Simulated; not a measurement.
Clusters of 10 atoms, capped: PBE-D4/def2-TZVPD single points on relaxed structures, gas phase. Each cluster is the lowest isomer that a short search found in that spin, judged at the geometry's level, and lower ones may exist. Core potentials for Au, no spin–orbit coupling. HOMO and LUMO are taken over both spins. A negative affinity means that the extra electron isn't bound at that geometry and level; within about 0.2 eV of zero the sign isn't settled. Binding counts from free atoms in the multiplicity of their measured ground term, without zero-point energy. Singlets are spin-restricted. The spins of the ions were chosen, not always searched. A dash marks a value that wasn't run or was left out as unsound. The structures are stationary points that may keep the symmetry of their start. Remarks come from the PBE and PBE0 runs and from stability tests at other levels; not every state was tested. A HOMO above zero means that the electron is unbound at that level and held by the basis, or that self-interaction error raises the level; the energy of removing that electron tells which.

```
species  atoms    state            geometry  HOMO (eV)  LUMO (eV)  gap (eV)  vertical EA (eV)  binding per atom (eV)  point group (within 0.1 Å)                                                      remarks
  Ge4H6     10  singlet     PBE-D4/def2-SVP      -5.83      -3.19      2.64              1.05                   2.67                         C2v  restricted SCF unstable in HF, HOMO above zero (-1 doublet)
 H6Au4⁻     10  doublet    PBE-D4/def2-SVPD      -1.24      -0.70      0.53                 –                      –                           –                                                            –
  C5H5⁻     10  singlet    PBE-D4/def2-SVPD       0.90          –         –                 –                      –                         D5h                               HOMO above zero at PBE or PBE0
  Mg4H6     10  singlet  r2SCAN-D4/def2-SVP      -4.61      -2.81      1.80              1.18                   1.67                           –  restricted SCF unstable in HF, HOMO above zero (-1 doublet)
   C6H4     10  singlet   B3LYP-D4/def2-SVP      -5.70      -1.99      3.72             -0.72                   5.22                         C2v                                 HOMO above zero (-1 doublet)
  Si4H6     10  singlet     PBE-D4/def2-SVP      -5.35      -2.76      2.58              0.61                   2.96                         C2v  restricted SCF unstable in HF, HOMO above zero (-1 doublet)
```

The gap (eV) runs from 0.53 (H6Au4⁻) to 3.72 (C6H4). The vertical EA (eV) runs from -0.72 (C6H4) to 1.18 (Mg4H6).

Run times: 24 of the runs behind this (inputs of 10 atoms) took 1.9 s to 3.2 min of wall time each (median 6.5 s), on 4 threads of various Arm Neoverse and Intel Xeon processors. Of these: PBE-D4/def2-TZVPD single point (12 runs), 2.3 s to 1.9 min each; PBE-D4/def2-SVP relaxation (2 runs), 9.5 to 13 s each; B3LYP-D4/def2-SVP relaxation, 17 s; r2SCAN-D4/def2-SVP relaxation, 88 s; PBE-D4/def2-SVPD relaxation (2 runs), 12 s to 3.2 min each. Launch command of the longest: `dft run in.yaml --threads 4 --pin off --events-out ev --progress --plain --max-ram 4787MiB`. This isn't a like-for-like benchmark. The hosts were shared with other jobs. The program was a development build.
